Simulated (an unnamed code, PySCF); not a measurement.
C$_{3}$H$_{9}$Ge, charge +1, singlet, geometry from GFN2-xTB (a state made from the parent by changing its charge), with bond 13-4 at 2.4 times its length. Base run: CASSCF(2,4)/STO-3G (PySCF).

The PySCF input:
```python
from pyscf import gto, scf, mcscf
import numpy

mol = gto.Mole()
mol.atom = '''
    C    -1.140012    1.735474   -0.238633
    C    -0.917199    0.333187   -0.016012
    C    -2.016866   -0.579111    0.133303
    Ge    0.963147   -0.352206    0.029053
    H    -2.122773    1.981914   -0.643787
    H    -1.092014    2.197857    0.761089
    H    -0.327821    2.210689   -0.795266
    H    -3.005896   -0.123678    0.103555
    H    -1.933945   -1.340107   -0.657411
    H    -1.885717   -1.184039    1.039459
    H     0.928840   -1.687626    0.678100
    H     1.305764   -0.410324   -1.419450
    H     2.869203    2.145743    1.716314
'''
mol.basis = 'sto-3g'
mol.charge = 1
mol.spin = 0
mol.verbose = 4
mol.build()

mf = scf.RHF(mol)
mf.kernel()
mc = mcscf.CASSCF(mf, 4, 2)
mc.fix_spin_(ss=0.0)
mc.kernel()
occ = numpy.linalg.eigvalsh(mc.fcisolver.make_rdm1(mc.ci, mc.ncas, mc.nelecas))[::-1]
ss = mc.fcisolver.spin_square(mc.ci, mc.ncas, mc.nelecas)[0]
print('natural occupations', occ.round(4), ' <S^2>', round(ss, 4))
```

Programs used: unnamed code, PySCF; a row that names a program was run with it.

Variants of this job, named by their change:

| change | ΔE vs base (kcal/mol) | natural occupations | <S^2> of the state |
|---|---|---|---|
| base | 0.000 | 1.15 0.85 0.00 0.00 | 0.00 |
| code = unnamed; correction = SC-NEVPT2, all electrons | -113.1 | - | - |
| state_average = 2 states | 12.70 | - | - |
| orbitals = fixed (CASCI); correction = SC-NEVPT2 | -112.9 | 1.15 0.85 0.00 0.00 | 0.00 |
| start = MP2 natural orbitals | 0.000 | 1.15 0.85 0.00 0.00 | 0.00 |
| conv_tol = 1e-5 | 0.000 | 1.15 0.85 0.00 0.00 | 0.00 |
| active space = 10 electrons, 8 orbitals | ___ | ___ | 0.00 |
| active space = 2 electrons, 2 orbitals | 0.002 | 1.14 0.86 | 0.00 |
| orbitals = fixed (CASCI) | ___ | 1.15 0.85 0.00 0.00 | 0.00 |
| correction = SC-NEVPT2 | -112.6 | 1.15 0.85 0.00 0.00 | 0.00 |
| active space = 6 electrons, 6 orbitals | ___ | ___ | 0.00 |

**Question.** Fill in the missing entries.

**Answer.** 
- active space = 10 electrons, 8 orbitals, ΔE vs base (kcal/mol): -18.64
- active space = 10 electrons, 8 orbitals, natural occupations: 2.00 1.99 1.99 1.97 1.14 0.86 0.04 0.02
- orbitals = fixed (CASCI), ΔE vs base (kcal/mol): 1.82
- active space = 6 electrons, 6 orbitals, ΔE vs base (kcal/mol): -14.90
- active space = 6 electrons, 6 orbitals, natural occupations: 1.99 1.97 1.14 0.86 0.03 0.02

Active orbitals are taken around the Fermi level unless the row says otherwise; CASSCF can end in different local minima, and two programs can end on different orbitals. State-averaged rows give the lowest state.

The unnamed code warned in this series: the state or the total is in doubt.
